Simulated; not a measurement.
`F[SiH](F)[Si](Cl)(Cl)Cl` → `F[Si]F` + `Cl[SiH](Cl)Cl` at 298.15 K and 1 bar (silylene formation by 1,1-elimination).

Computed with an electronic-structure code on PBE0-D4/def2-TZVP structures; ΔE is electronic, products minus reactants. CCSD(T)/CBS adds triple-zeta CCSD(T) − MP2 to the extrapolated MP2 energy (def2 sets, frozen cores). This one scheme is used for every species. Each species was taken in one conformer, which may not be the lowest.

```tsv
species	CCSD(T)/CBS energy (Eh)	H − E (kJ/mol)	S (J/(mol·K))
`F[SiH](F)[Si](Cl)(Cl)Cl`	-2157.97114	83.6	430.2
`F[Si]F`	-488.75686	23.6	256.9
`Cl[SiH](Cl)Cl`	-1669.16736	53.3	314.4
```

H − E and S are ideal-gas, rigid-rotor, harmonic terms from PBE0-D4/def2-TZVP, for one conformer and one mirror image of each species. 1 Eh = 2625.50 kJ/mol, R = 8.31446 J/(mol·K).

**Question.** By hand: ΔE, ΔH, ΔS and ΔG.

**Answer.** ΔE = (-488.75686) + (-1669.16736) − (-2157.97114) = 0.04692 Eh = 123.2 kJ/mol. Δ(H − E) = 23.6 + 53.3 − 83.6 = -6.7, so ΔH = 116.5 kJ/mol. ΔS = 256.9 + 314.4 − 430.2 = 141.1 J/(mol·K). ΔG = 116.5 − 298.15 × (141.1)/1000 = 74.4 kJ/mol.

**Question.** By hand: the equilibrium constant, and the temperature at which ΔG would vanish if ΔH and ΔS stayed fixed.

**Answer.** log₁₀ K = −ΔG/(RT ln 10) = -13.0. ΔG = 0 at ΔH/ΔS = 826 K.

The number of gas molecules changes by +1, which sets the sign of ΔS. A doubt of 5 kJ/mol in ΔE shifts log₁₀ K by 0.9 here. Other conformers and mirror images would add mixing entropy, several J/(mol·K) or more a flexible species. Modes under 60 cm⁻¹, often nearly free rotors, make the harmonic entropy too high. These are equilibria of isolated gas molecules and say nothing of rates. Largest T1 diagnostic: 0.015 (customary marks: 0.02 for closed shells, 0.045 for open ones).

Wall times of runs on species here (3 to 8 atoms): PBE0-D4/def2-TZVP relaxation (3 runs), 4.4 to 24 s each on 2 to 4 threads, plus one NVIDIA H100 GPU for one of the runs; PBE0-D4/def2-TZVP vibrational analysis (3 runs), 4.3 s to 2.8 min each on 2 to 4 threads, plus one NVIDIA H100 GPU for one of the runs. They ran on AMD EPYC 7R13 or Arm Neoverse V2 (where recorded). Some hosts and some GPUs were shared, and the program was a development build.
